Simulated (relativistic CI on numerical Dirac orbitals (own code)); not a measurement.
**Level scheme of Og⁹⁰⁺**

Calculated at this level of theory: Dirac-Coulomb-Breit CI, KLI orbitals optimised for each configuration, QED by a radiative potential, unscaled Slater integrals (own radial code, finite nucleus).

Configuration list (outside the closed core [Ne] 3s2): 3p⁶3d¹⁰, 3p⁶3d⁹4s, 3p⁶3d⁹4p, 3p⁶3d⁹4d, 3p⁶3d⁸4s², 3p⁵3d¹⁰4s, 3p⁶3d⁹4f, 3p⁶3d⁸4s4p, 3p⁵3d¹⁰4p, 3p⁶3d⁸4s4d, 3p⁶3d⁸4p², 3p⁶3d⁹5s, 3p⁵3d⁹4s², 3p⁵3d¹⁰4d, 3p⁶3d⁹5p, 3p⁶3d⁸4p4d. Levels of other configurations are missing.

```csv
No.,Configuration,Term,J,E (10³ cm⁻¹),%,jj configuration (%)
41,3p⁶3d⁹4d,³D,1,54202.8,55,3d3/2^3 3d5/2^6 4d3/2 (100)
42,3p⁶3d⁹4f,³F°,4,54249.2,65,3d5/2^5 4f7/2 (100)
43,3p⁶3d⁹4f,³G°,5,54272.2,83,3d5/2^5 4f7/2 (100)
44,3p⁶3d⁹4f,³D°,3,54285.6,47,3d5/2^5 4f7/2 (100)
45,3p⁶3d⁹4d,³F,2,54299.3,67,3d3/2^3 3d5/2^6 4d3/2 (100)
46,3p⁶3d⁹4f,¹P°,1,54621.1,50,3d5/2^5 4f7/2 (97)
47,3p⁶3d⁹4d,¹S,0,54737.0,57,3d3/2^3 3d5/2^6 4d3/2 (96)
48,3p⁶3d⁹4d,³P,1,56042.4,51,3d3/2^3 3d5/2^6 4d5/2 (100)
49,3p⁶3d⁹4d,³G,4,56077.1,50,3d3/2^3 3d5/2^6 4d5/2 (100)
50,3p⁶3d⁹4d,³D,2,56113.4,50,3d3/2^3 3d5/2^6 4d5/2 (100)
51,3p⁶3d⁹4d,³F,3,56139.4,50,3d3/2^3 3d5/2^6 4d5/2 (100)
52,3p⁵3d¹⁰4p,³D,3,57707.2,100,3p3/2^3 4p3/2 (100)
53,3p⁵3d¹⁰4p,¹P,1,57713.2,55,3p3/2^3 4p3/2 (100)
54,3p⁵3d¹⁰4p,³P,2,57790.7,67,3p3/2^3 4p3/2 (100)
55,3p⁵3d¹⁰4p,¹S,0,58150.3,64,3p3/2^3 4p3/2 (98)
56,3p⁶3d⁹4f,³H°,4,58439.7,84,3d3/2^3 3d5/2^6 4f5/2 (100)
57,3p⁶3d⁹4f,³F°,2,58487.1,53,3d3/2^3 3d5/2^6 4f5/2 (100)
58,3p⁶3d⁹4f,³G°,3,58564.5,69,3d3/2^3 3d5/2^6 4f5/2 (100)
59,3p⁶3d⁹4f,¹P°,1,58790.7,49,3d3/2^3 3d5/2^6 4f5/2 (99)
60,3p⁶3d⁹4f,³P°,2,59040.3,52,3d3/2^3 3d5/2^6 4f7/2 (100)
61,3p⁶3d⁹4f,³H°,5,59080.6,47,3d3/2^3 3d5/2^6 4f7/2 (100)
62,3p⁶3d⁹4f,³F°,3,59136.8,42,3d3/2^3 3d5/2^6 4f7/2 (100)
63,3p⁶3d⁹4f,³G°,4,59155.4,46,3d3/2^3 3d5/2^6 4f7/2 (100)
64,3p⁵3d¹⁰4d,³P°,0,60094.9,100,3p3/2^3 4d3/2 (100)
65,3p⁵3d¹⁰4d,³F°,3,60154.5,53,3p3/2^3 4d3/2 (100)
66,3p⁵3d¹⁰4d,³P°,1,60156.4,56,3p3/2^3 4d3/2 (100)
67,3p⁵3d¹⁰4d,³D°,2,60211.3,54,3p3/2^3 4d3/2 (100)
68,3p⁵3d¹⁰4d,³F°,4,62001.3,100,3p3/2^3 4d5/2 (100)
69,3p⁵3d¹⁰4d,¹P°,1,62036.9,61,3p3/2^3 4d5/2 (100)
70,3p⁵3d¹⁰4d,¹D°,2,62040.2,47,3p3/2^3 4d5/2 (100)
71,3p⁵3d¹⁰4d,³D°,3,62085.7,71,3p3/2^3 4d5/2 (100)
72,3p⁶3d⁹5s,³D,3,65672.6,100,3d5/2^5 5s (100)
73,3p⁶3d⁹5s,¹D,2,65686.2,60,3d5/2^5 5s (100)
74,3p⁶3d⁹5p,³P°,2,66519.6,48,3d5/2^5 5p1/2 (100)
75,3p⁶3d⁹5p,³F°,3,66521.5,45,3d5/2^5 5p1/2 (100)
76,3p⁶3d⁸4s²,³F,4,68658.2,81,3d5/2^4 (100)
77,3p⁶3d⁸4s²,¹D,2,68808.4,48,3d5/2^4 (100)
78,3p⁶3d⁸4s²,¹S,0,69147.3,57,3d5/2^4 (99)
79,3d⁸(3F)4s<4F>4p,⁵D°,4,70141.5,30,3d5/2^4 4s 4p1/2 (100)
80,3d⁸(3F)4s<4F>4p,³G°,5,70270.3,45,3d5/2^4 4s 4p1/2 (100)
81,3d⁸(1D)4s<2D>4p,³D°,2,70297.6,27,3d5/2^4 4s 4p1/2 (100)
82,3p⁶3d⁸4s4p,³F°,4,70300.7,27,3d5/2^4 4s 4p1/2 (100)
83,3d⁸(3F)4s<2F>4p,³D°,3,70311.5,37,3d5/2^4 4s 4p1/2 (100)
84,3d⁸(3P)4s<4P>4p,³D°,3,70429.9,33,3d5/2^4 4s 4p1/2 (100)
85,3d⁸(1D)4s<2D>4p,¹D°,2,70445.9,24,3d5/2^4 4s 4p1/2 (100)
86,3d⁸(1D)4s<2D>4p,³D°,1,70451.7,32,3d5/2^4 4s 4p1/2 (100)
87,3p⁶3d⁹5s,³D,1,70564.1,100,3d3/2^3 3d5/2^6 5s (100)
88,3p⁶3d⁹5s,³D,2,70570.2,60,3d3/2^3 3d5/2^6 5s (100)
89,3d⁸(1S)4s<2S>4p,³P°,0,70639.1,72,3d5/2^4 4s 4p1/2 (100)
90,3d⁸(1S)4s<2S>4p,³P°,1,70777.7,46,3d5/2^4 4s 4p1/2 (100)
91,3p⁶3d⁹5p,³F°,2,71403.5,76,3d3/2^3 3d5/2^6 5p1/2 (100)
92,3p⁶3d⁹5p,³D°,1,71428.6,50,3d3/2^3 3d5/2^6 5p1/2 (100)
93,3p⁶3d⁹5p,³F°,4,71782.0,100,3d5/2^5 5p3/2 (100)
94,3p⁶3d⁹5p,¹D°,2,71798.8,48,3d5/2^5 5p3/2 (100)
95,3p⁶3d⁹5p,¹P°,1,71802.8,61,3d5/2^5 5p3/2 (100)
96,3p⁶3d⁹5p,³D°,3,71818.8,71,3d5/2^5 5p3/2 (100)
97,3d⁸(3F)4p²(1S),³F,4,72094.1,37,3d5/2^4 4p1/2^2 (100)
98,3d⁸(3P)4p²(1S),³P,2,72244.7,23,3d5/2^4 4p1/2^2 (100)
99,3d⁸(1S)4p²(3P),³P,0,72584.0,62,3d5/2^4 4p1/2^2 (99)
100,3p⁶3d⁸4s²,³F,3,73532.9,100,3d3/2^3 3d5/2^5 (100)
101,3p⁶3d⁸4s²,³P,2,73681.2,50,3d3/2^3 3d5/2^5 (100)
102,3p⁶3d⁸4s²,¹G,4,73721.2,81,3d3/2^3 3d5/2^5 (100)
103,3p⁶3d⁸4s²,³P,1,73779.5,100,3d3/2^3 3d5/2^5 (100)
104,3d⁸(3F)4s<4F>4p,⁵G°,3,75026.4,31,3d3/2^3 3d5/2^5 4s 4p1/2 (100)
105,3d⁸(3F)4s<4F>4p,⁵G°,4,75142.3,35,3d3/2^3 3d5/2^5 4s 4p1/2 (100)
106,3d⁸(3F)4s<4F>4p,³D°,2,75143.5,25,3d3/2^3 3d5/2^5 4s 4p1/2 (100)
107,3d⁸(3F)4s<2F>4p,³G°,3,75179.5,27,3d3/2^3 3d5/2^5 4s 4p1/2 (100)
108,3d⁸(1G)4s<2G>4p,³H°,4,75230.7,37,3d3/2^3 3d5/2^5 4s 4p1/2 (100)
109,3d⁸(3F)4s<2F>4p,³F°,2,75232.4,27,3d3/2^3 3d5/2^5 4s 4p1/2 (100)
110,3d⁸(3P)4s<4P>4p,⁵D°,1,75246.1,41,3d3/2^3 3d5/2^5 4s 4p1/2 (100)
```

Energies count from the lowest computed level; ° marks odd parity. Percentages are summed over parent terms; the parents shown are those of the largest component, closed shells are left out there, and <> holds an intermediate term. Filled j subshells are mostly left out of the jj labels.

The mean weight of the leading LS term, summed over parents, in these 70 levels is 56 %, and that of the leading jj configuration (from the same eigenvectors) 100 %, so jj coupling describes them better and the LS labels are nominal.

At this charge energies of transitions that change n are usually good to better than 1 %, and those within a shell (Δn = 0) to a few per cent.

LS names give the leading component of a level, which can be under half, so a name can repeat, a term be missing and a line seem to break the LS rules.

The calculation behind this took 1.8 s (wall time) on one thread (processor not recorded).
